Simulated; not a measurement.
The same ligand exchange along the group Mg, Zn, Cd.

Isolated molecules relaxed with PBE0-D4/def2-TZVP; ΔE leaves out vibrations. CCSD(T)/CBS is the MP2 limit (def2-TZVPP, def2-QZVPP) plus CCSD(T) − MP2 in def2-TZVPP, frozen cores. This one scheme is used for every species. DFT in def2-TZVPP. def2 core potentials past Kr. For Br, Cd, Mg outer-core shells are correlated without core-valence functions, which leaves a few kJ/mol of doubt a bond. Scalar relativity is left out up to krypton.

```csv
reaction,CCSD(T)/CBS(def2) (kJ/mol)
`[Cl][Mg][Br]` + H–F → `[F][Mg][Cl]` + HBr,32
`[Cl][Zn][Br]` + H–F → `[F][Zn][Cl]` + HBr,?
`[Cl][Cd][Br]` + H–F → `[F][Cd][Cl]` + HBr,116
```

Question: Fill in the missing values. (Best estimate.)

Answer: The calculation gave: `[Cl][Zn][Br]` + H–F → `[F][Zn][Cl]` + HBr: +84.9 kJ/mol.

Largest T1 diagnostic: 0.016, for `[F][Zn][Cl]`.

Wall times of runs on species here: PBE0-D4/def2-TZVP vibrational analysis (8 runs), 1.2 to 33 s each. They ran on 2 to 4 threads of various AMD EPYC and Arm Neoverse processors (where recorded). Some shared hosts; development build.
